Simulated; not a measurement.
Computed with an electronic-structure code on PBE0-D4/def2-TZVP structures; ΔE is electronic, products minus reactants. CCSD(T)/CBS is the MP2 limit (def2-TZVPP, def2-QZVPP) plus CCSD(T) − MP2 in def2-TZVPP, frozen cores. This one scheme is used for every species. DFT in def2-TZVPP. B3LYP here is the variant with VWN-RPA as its local correlation; programs differ in this. HSE06 is defined as in plane-wave codes. Each species was taken in one conformer, which may not be the lowest.

Reaction (formal exchange of groups at a B–Cl bond): `FB(Cl)O[SiH3]` + `CC(C)(C)F` → `FB(F)O[SiH3]` + `CC(C)(C)Cl`

`FB(Cl)O[SiH3]`:

Z-matrix (Å, degrees):
```
Si
O 1 1.661
H 1 1.482 2 110.5
H 1 1.480 2 107.4 3 120.6
H 1 1.480 2 107.3 3 -120.6
B 2 1.334 1 137.4 3 -1.6
Cl 6 1.754 2 120.6 1 180.0
F 6 1.325 2 121.7 1 -0.0
```

`CC(C)(C)F`:

Cartesian coordinates in Å:
```
C -0.410 0.301 -1.361
C 0.266 -0.192 -0.099
C 0.833 0.945 0.724
C -0.638 -1.090 0.718
F 1.358 -0.979 -0.507
H 0.286 0.893 -1.958
H -0.753 -0.544 -1.962
H -1.273 0.923 -1.115
H 1.528 1.537 0.125
H 1.367 0.556 1.593
H 0.032 1.600 1.074
H -1.513 -0.538 1.068
H -0.103 -1.478 1.587
H -0.980 -1.934 0.115
```

`FB(F)O[SiH3]`:

Cartesian coordinates in Å:
```
F 0.622 2.605 0.649
B 0.658 1.391 0.136
F 1.683 1.088 -0.652
O -0.312 0.508 0.408
Si -0.594 -1.064 -0.045
H 0.525 -1.922 0.413
H -1.857 -1.466 0.610
H -0.725 -1.141 -1.520
```

`CC(C)(C)Cl`:

Z-matrix (Å, degrees):
```
C
C 1 1.516
H 1 1.094 2 109.4
H 1 1.091 2 111.0 3 119.6
H 1 1.091 2 111.0 3 -119.6
C 2 1.516 1 111.5 3 -62.7
C 2 1.516 1 111.5 3 62.7
Cl 2 1.821 1 107.3 3 180.0
H 6 1.091 2 111.0 1 -177.6
H 6 1.091 2 111.0 1 -56.9
H 6 1.094 2 109.4 1 62.7
H 7 1.094 2 109.4 1 -62.7
H 7 1.091 2 111.0 1 177.6
H 7 1.091 2 111.0 1 56.9
```

```
          level  ΔE (kJ/mol)  difference from CCSD(T)/CBS
     r2SCAN0-D4        -67.6                          6.4
       PBE-QIDH        -71.6                          2.4
           BLYP        -58.0                         16.0
         r2SCAN        -63.2                         10.8
          B3LYP        -61.5                         12.5
          HSE06        -62.9                         11.1
   MP2/def2-SVP        -76.0                         -2.0
  CCSD/def2-SVP        -67.9                          6.1
CCSD/def2-TZVPP        -72.1                          1.9
 CCSD/CBS(def2)        -73.3                          0.7
    CCSD(T)/CBS        -74.0                            0
```

Largest T1 diagnostic among the species: 0.012.

In def2-TZVPP, CCSD(T) changes the Hartree–Fock value by −5.1 kJ/mol (the triples alone add −0.8 kJ/mol) and MP2 changes it by −12.7 kJ/mol. From BLYP to BHLYP (50 % exact exchange), in def2-TZVPP and without D4, ΔE moves by −7.2 kJ/mol. The D4 term adds −4.9 kJ/mol with B3LYP and −2.5 kJ/mol with PBE0; it sums over pairs of atoms, weighted by their polarisabilities, and B3LYP, whose exchange is more repulsive, gets the larger term.

CCSD(T)/CBS has its own doubt, a few kJ/mol and more with outer-core shells, so smaller differences from it don't rank the levels.

Wall times of runs on species here (8 to 14 atoms): PBE0-D4/def2-TZVPP single point (4 runs), 1.7 to 5.5 s each on 2 to 4 threads; r2SCAN0-D4/def2-TZVPP single point (4 runs), 2.6 to 8.5 s each on 2 to 4 threads; CCSD(T)/def2-QZVPP single point, 17 s on one NVIDIA H100 GPU, with 2 threads; MP2/def2-QZVPP single point (3 runs), 12 to 26 s each on 2 to 4 threads; CCSD(T)/def2-TZVPP single point (4 runs), 5 s to 3 min each on 2 to 4 threads, plus one NVIDIA H100 GPU for one of the runs; PBE0-D4/def2-TZVP vibrational analysis (4 runs), 67 s to 3.7 min each on 2 to 4 threads. They ran on AMD EPYC 7B13 or Intel Xeon 6975P-C (where recorded). Some hosts and some GPUs were shared with other jobs. The program was a development build.
